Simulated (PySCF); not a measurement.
Another site gives an ion 66918.32 eV lower (`O[SiH2]Br`) at the level CAM-B3LYP-D3(BJ)/def2-TZVPD (PySCF).

Level of theory: PBE-D3(BJ)/def2-TZVPD // CAM-B3LYP-D3(BJ)/def2-TZVPD run with PySCF 2.14.0.

```python
import json, numpy as np
from pyscf import gto, dft
from fastk import lowrank_exchange
atoms = """
O     -1.024259     0.331667     1.619553
C     -0.522042    -0.721989     0.780233
Si     0.508600     0.025169    -0.602452
O      1.738251     0.909424     0.035387
H     -1.725341     0.797470     1.154748
H      0.099979    -1.344964     1.424554
H     -1.333703    -1.360768     0.416281
H      1.126316    -1.003485    -1.462810
H     -0.398561     0.880970    -1.409496
H      1.530767     1.486510     0.774520
"""
def scf(charge, spin, dm0=None):
    mol = gto.M(atom=atoms, basis='def2-tzvpd', ecp={}, charge=charge, spin=spin, verbose=4, max_memory=5040)
    mf = dft.KS(mol, xc='pbe').density_fit(auxbasis="def2-universal-jkfit")
    mf.disp = 'd3bj'
    mf.grids.level = 3
    mf.conv_tol = 1e-8
    mf.max_cycle = 60
    mf.kernel(dm0)
    if not mf.converged:
        mf = mf.newton().run(mf.mo_coeff, mf.mo_occ).undo_soscf()
    return mf
mf = scf(0, 0)
lowrank_exchange(mf)  # same exchange matrices as the stock routine, built faster for response steps
e, occ = np.ravel(mf.mo_energy), np.ravel(mf.mo_occ)
ev = 27.211386245988
occupied, empty = np.sort(e[occ > 0]) * ev, np.sort(e[occ == 0]) * ev
print("highest occupied levels (eV):", np.round(occupied[-6:], 3))
print("lowest empty levels (eV):", np.round(empty[:6], 3))
res = dict(converged=bool(mf.converged), energy=mf.e_tot, dispersion=float(mf.get_dispersion()) if mf.do_disp() else 0.0, nlc=bool(mf.do_nlc()), nao=mf.mol.nao, cycles=mf.cycles,
           occupied=occupied[-8:].tolist(), empty=empty[:8].tolist(), dipole=mf.dip_moment().tolist(), s2=float(mf.spin_square()[0]),
           mulliken=mf.mulliken_pop(verbose=3)[1].tolist(), meta_lowdin=mf.mulliken_meta(verbose=3)[1].tolist())
mf.grids = dft.gen_grid.Grids(mf.mol).set(level=1).build()  # coarser grid for the response steps
res["stable_to_uks"] = bool(mf.stability(internal=False, external=True, return_status=True)[3])
for singlet, n in ((True, 6), (False, 3)):
    td = mf.TDA(); td.singlet = singlet; td.nstates = n; td.conv_tol = 1e-4; td.kernel(); td.analyze(verbose=3)
    res["singlets" if singlet else "triplets"] = dict(e=(td.e * ev).tolist(), converged=np.ravel(td.converged).tolist(), f=td.oscillator_strength().tolist() if singlet else None)
json.dump(res, open("result.json", "w"))
```

Output (fastk is a local helper that only speeds up exchange builds; the second block of atomic charges is the meta-Löwdin one):

```
nuclear repulsion = 177.390713698269
number of shells = 86
number of NR pGTOs = 297
number of NR cGTOs = 214
basis = def2-tzvpd
ecp = {}

******** <class 'pyscf.df.df_jk.DFRKS'> ********
method = DFRKS
initial guess = minao
damping factor = 0
level_shift factor = 0
DIIS = <class 'pyscf.scf.diis.CDIIS'>
diis_start_cycle = 1
diis_space = 8
diis_damp = 0
SCF conv_tol = 1e-08
SCF conv_tol_grad = None
SCF max_cycles = 60
direct_scf = False
XC library pyscf.dft.libxc version 7.1.2
    S. Lehtola, C. Steigemann, M. J. T. Oliveira, and M. A. L. Marques,  SoftwareX 7, 1–5 (2018)
XC functionals = pbe
    J. P. Perdew, K. Burke, and M. Ernzerhof,  Phys. Rev. Lett. 77, 3865 (1996)
    J. P. Perdew, K. Burke, and M. Ernzerhof,  Phys. Rev. Lett. 78, 1396 (1997)
    J. P. Perdew, K. Burke, and M. Ernzerhof,  Phys. Rev. Lett. 77, 3865 (1996)
    J. P. Perdew, K. Burke, and M. Ernzerhof,  Phys. Rev. Lett. 78, 1396 (1997)
radial grids:
    Treutler-Ahlrichs [JCP 102, 346 (1995); DOI:10.1063/1.469408] (M4) radial grids

becke partition: Becke, JCP 88, 2547 (1988); DOI:10.1063/1.454033
grids dens level: 3
symmetrized grids: False
small_rho_cutoff = 0
Initial guess from minao.
tot grids = 120312
Calc dispersion correction with DFTD3.
Parameters: xc=pbe, version=d3bj, atm=False
init E= -481.575352363682
  HOMO = -0.318155694514559  LUMO = -0.0677757528189768  gap/eV = 6.81319
cycle= 1 E= -481.206648104575  delta_E= 0.369  |g|= 1.08  |ddm|= 2.49
  HOMO = -0.0797954084369481  LUMO = -0.0047352998500449  gap/eV = 2.04249
cycle= 2 E= -480.15181474424  delta_E= 1.05  |g|= 2.51  |ddm|= 2.58
  HOMO = -0.222787676874134  LUMO = -0.0384109870350636  gap/eV = 5.01715
cycle= 3 E= -481.406937161094  delta_E= -1.26  |g|= 0.193  |ddm|= 2.08
  HOMO = -0.231584039410682  LUMO = -0.0368047484602121  gap/eV = 5.30021
cycle= 4 E= -481.413094392536  delta_E= -0.00616  |g|= 0.12  |ddm|= 0.227
  HOMO = -0.221216398640699  LUMO = -0.0340404479599646  gap/eV = 5.09332
cycle= 5 E= -481.416381069824  delta_E= -0.00329  |g|= 0.0305  |ddm|=  0.1
  HOMO = -0.222664176973517  LUMO = -0.0346080563055862  gap/eV = 5.11727
cycle= 6 E= -481.416626730154  delta_E= -0.000246  |g|= 0.00466  |ddm|= 0.0304
  HOMO = -0.222817238196548  LUMO = -0.0346129457980996  gap/eV = 5.12130
cycle= 7 E= -481.416631305823  delta_E= -4.58e-06  |g|= 0.00114  |ddm|= 0.00494
  HOMO = -0.222790897395626  LUMO = -0.0346346761275638  gap/eV = 5.11999
cycle= 8 E= -481.416631508871  delta_E= -2.03e-07  |g|= 0.000523  |ddm|= 0.00111
  HOMO = -0.222833917326312  LUMO = -0.0346428619737724  gap/eV = 5.12094
cycle= 9 E= -481.416631557114  delta_E= -4.82e-08  |g|= 0.000119  |ddm|= 0.000383
  HOMO = -0.222838244811854  LUMO = -0.0346457214429358  gap/eV = 5.12098
cycle= 10 E= -481.416631559523  delta_E= -2.41e-09  |g|= 2.82e-05  |ddm|= 0.000109
  HOMO = -0.222834832964992  LUMO = -0.0346441319009696  gap/eV = 5.12093
Extra cycle  E= -481.416631559496  delta_E= 2.68e-11  |g|= 3.07e-05  |ddm|= 6.15e-05
converged SCF energy = -481.416631559496
highest occupied levels (eV): [-9.714 -9.035 -8.387 -8.086 -7.334 -6.064]
lowest empty levels (eV): [-0.943 -0.464  0.138  0.435  0.649  0.807]
Calc dispersion correction with DFTD3.
Parameters: xc=pbe, version=d3bj, atm=False
Dipole moment(X, Y, Z, Debye): -1.50252, -0.05082, -0.07028
 ** Mulliken atomic charges  **
charge of    0O =     -0.47269
charge of    1C =     -0.16726
charge of    2Si =      0.25048
charge of    3O =     -0.41308
charge of    4H =      0.27753
charge of    5H =      0.12579
charge of    6H =      0.19814
charge of    7H =     -0.05482
charge of    8H =     -0.04413
charge of    9H =      0.30004
 ** Mulliken atomic charges  **
charge of    0O =     -0.52149
charge of    1C =     -0.27595
charge of    2Si =      0.83511
charge of    3O =     -0.73042
charge of    4H =      0.33472
charge of    5H =      0.13415
charge of    6H =      0.11241
charge of    7H =     -0.10534
charge of    8H =     -0.13310
charge of    9H =      0.34992
tot grids = 36784
rhf_real2complex: lowest eigs of H = [0.65079353 0.65137439 0.6515751 ]
<class 'pyscf.df.df_jk.DFRKS'> wavefunction is stable in the real -> complex stability analysis
rhf_external: lowest eigs of H = [0.32188854 0.32434404 0.3248199 ]
<class 'pyscf.df.df_jk.DFRKS'> wavefunction is stable in the RHF/RKS -> UHF/UKS stability analysis

******** <class 'pyscf.tdscf.rks.TDA'> for <class 'pyscf.df.df_jk.DFRKS'> ********
nstates = 6 singlet
deg_eia_thresh = 1.000e-03
wfnsym = None
conv_tol = 0.0001
eigh lindep = 1e-12
eigh level_shift = 0
eigh max_cycle = 100

Excitation energies (eV)
[5.23270625 5.65330233 6.28753471 6.47334563 6.58659956 6.74371973]

** Singlet excitation energies and oscillator strengths **
Excited State   1:      5.23271 eV    236.94 nm  f=0.0048
Excited State   2:      5.65330 eV    219.31 nm  f=0.0091
Excited State   3:      6.28753 eV    197.19 nm  f=0.0108
Excited State   4:      6.47335 eV    191.53 nm  f=0.0046
Excited State   5:      6.58660 eV    188.24 nm  f=0.0727
Excited State   6:      6.74372 eV    183.85 nm  f=0.0020

******** <class 'pyscf.tdscf.rks.TDA'> for <class 'pyscf.df.df_jk.DFRKS'> ********
nstates = 3 triplet
deg_eia_thresh = 1.000e-03
wfnsym = None
conv_tol = 0.0001
eigh lindep = 1e-12
eigh level_shift = 0
eigh max_cycle = 100

Excitation energies (eV)
[4.96338663 5.49033413 6.06036365]

** Triplet excitation energies and oscillator strengths **
Excited State   1:      4.96339 eV    249.80 nm  f=0.0000
Excited State   2:      5.49033 eV    225.82 nm  f=0.0000
Excited State   3:      6.06036 eV    204.58 nm  f=0.0000
```

Cost: about 3 core-minutes (a rough figure).
